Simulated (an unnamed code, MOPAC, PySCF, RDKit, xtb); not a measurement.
Dimer: GeH4 (SMILES [GeH4]) (first 5 atoms) with H4OSi (SMILES O[SiH3]); geometry from B3LYP-D3(BJ)/def2-TZVP.
(charge 0, multiplicity 1):
```json
[
 {"atom": "Ge", "x (Å)": "0.3934", "y (Å)": "-0.3922", "z (Å)": "0.4431"},
 {"atom": "H", "x (Å)": "-0.9029", "y (Å)": "-1.1927", "z (Å)": "0.6254"},
 {"atom": "H", "x (Å)": "1.3711", "y (Å)": "-0.7001", "z (Å)": "1.5841"},
 {"atom": "H", "x (Å)": "0.0843", "y (Å)": "1.1101", "z (Å)": "0.4010"},
 {"atom": "H", "x (Å)": "1.0438", "y (Å)": "-0.8014", "z (Å)": "-0.8926"},
 {"atom": "O", "x (Å)": "-0.9202", "y (Å)": "0.4425", "z (Å)": "3.2962"},
 {"atom": "Si", "x (Å)": "-0.1468", "y (Å)": "0.3268", "z (Å)": "4.7545"},
 {"atom": "H", "x (Å)": "-1.8222", "y (Å)": "0.7705", "z (Å)": "3.2751"},
 {"atom": "H", "x (Å)": "-0.0362", "y (Å)": "1.6504", "z (Å)": "5.4154"},
 {"atom": "H", "x (Å)": "1.1962", "y (Å)": "-0.2023", "z (Å)": "4.4523"},
 {"atom": "H", "x (Å)": "-0.8612", "y (Å)": "-0.5915", "z (Å)": "5.6750"}
]
```

```
level                                                   interaction energy (kJ/mol)  minus MP2/CBS(def2-TZVPPD, def2-QZVPPD) + ΔCCSD(T)/def2-SVPD  cost
------------------------------------------------------  ---------------------------  ------------------------------------------------------------  ----
UFF                                                                            -3.4                                                           3.7     -
PM6                                                                           222.7                                                         229.8     -
PM7                                                                            -6.1                                                           1.0     -
GFN1-xTB                                                                      -30.9                                                         -23.7     -
GFN2-xTB                                                                      -18.6                                                         -11.4     -
HF/6-31G*                                                                       0.9                                                           8.0     -
HF/def2-SVPD                                                                    0.8                                                           7.9     -
HF/def2-QZVPPD                                                                  0.9                                                           8.1     -
SVWN5/def2-TZVPPD                                                             -10.6                                                          -3.5  ×0.9
PBE-D3(BJ)/def2-TZVPPD                                                         -7.0                                                           0.1    ×1
PBE-D4/def2-TZVPPD                                                             -7.6                                                          -0.5    ×1
BLYP/def2-TZVPPD                                                                3.1                                                          10.2    ×1
BLYP-D4/def2-TZVPPD                                                            -7.2                                                          -0.1    ×1
BP86/6-31G* (no counterpoise)                                                  -1.4                                                           5.7     -
revPBE-D4/def2-TZVPPD                                                          -7.1                                                           0.0    ×1
B97M-V/def2-TZVPPD                                                             -7.4                                                          -0.3    ×3
B3LYP/3-21G (no counterpoise)                                                 -22.4                                                         -15.3     -
B3LYP/def2-TZVPPD                                                               0.6                                                           7.7    ×2
B3LYP-D3(BJ)/def2-TZVPPD                                                       -7.6                                                          -0.5    ×2
B3LYP-D4/def2-TZVPPD                                                           -7.8                                                          -0.7    ×2
PBE0/def2-TZVPPD                                                               -2.4                                                           4.7    ×2
PBE0-D3(BJ)/def2-TZVPPD                                                        -7.3                                                          -0.2    ×2
BHLYP/def2-TZVPPD                                                              -1.8                                                           5.3    ×2
BHLYP-D4/def2-TZVPPD                                                           -9.0                                                          -1.9    ×2
M06-2X/6-31G* (no counterpoise)                                               -12.7                                                          -5.6     -
M06-2X/def2-TZVPPD                                                             -7.8                                                          -0.7     -
CAM-B3LYP/def2-TZVPPD                                                          -2.2                                                           4.9    ×2
CAM-B3LYP-D3(BJ)/def2-TZVPPD                                                   -7.6                                                          -0.5    ×2
CAM-B3LYP-D4/def2-TZVPPD                                                       -7.7                                                          -0.6    ×2
wB97X-V/def2-TZVPPD                                                            -7.0                                                           0.1    ×4
wB97M-V/def2-TZVPPD                                                            -7.1                                                           0.0    ×4
B2PLYP/def2-TZVPPD                                                             -2.3                                                           4.8    ×3
MP2/6-31G*                                                                     -1.1                                                           6.0     -
MP2/def2-SVPD                                                                  -5.3                                                           1.8     -
MP2/def2-TZVPPD                                                                -5.8                                                           1.3    ×1
MP2/def2-QZVPPD                                                                -6.3                                                           0.8    ×3
SCS-MP2/def2-SVPD                                                              -3.7                                                           3.4     -
CCSD/def2-SVPD                                                                 -4.7                                                           2.4     -
CCSD(T)/def2-SVPD                                                              -5.6                                                           1.5    ×6
MP2/CBS(def2-TZVPPD, def2-QZVPPD) + ΔCCSD(T)/def2-SVPD                         -7.1                                                           0.0   ×10
```

 The comparison column counts from a level with limits of its own.

The rows run from -30.9 (GFN1-xTB) to 222.7 kJ/mol (PM6). From def2-SVPD to def2-QZVPPD MP2 changes by -1.1. The dispersion term adds -10.4 in BLYP-D4, -8.3 in B3LYP-D3(BJ), -8.5 in B3LYP-D4. The 11 functionals in def2-TZVPPD without D3 or D4 span 13.8, from SVWN5 to BLYP.

Interaction energies are E(AB) − E(A) − E(B) at the monomers' geometry in the complex; basis-set methods are counterpoise corrected. Rows marked so take none. RDKit's UFF carries no charges.

Correlated levels freeze the cores. Filled d and f shells under p-block atoms count as core. CBS: X⁻³ extrapolation of the correlation energy, Hartree–Fock from the larger set. Rows in 3-21G, 6-31G* carry no dispersion term and start afresh at each structure (6-31G* with six Cartesian d functions); the Pople sets are all-electron and without relativity. MP2/6-31G* freezes PySCF's default core, which leaves 3d correlated. The state reached by PM6, PM7 isn't checked; PM7 holds dispersion and hydrogen-bond terms.

Run with the unnamed code (Gaussian orbitals); MOPAC for PM6, PM7 (differences of heats of formation); PySCF for 3-21G rows, 6-31G* rows, M06-2X, the dispersion terms; RDKit for the force fields; xtb for the GFN methods. Values without a source in brackets are computed.

Costs are rough ratios of core time to PBE/def2-TZVPPD (about 9 s over the structures, on one shared machine); a dash marks a level with no comparable run of its own.

The unnamed code is a program for electronic structure.
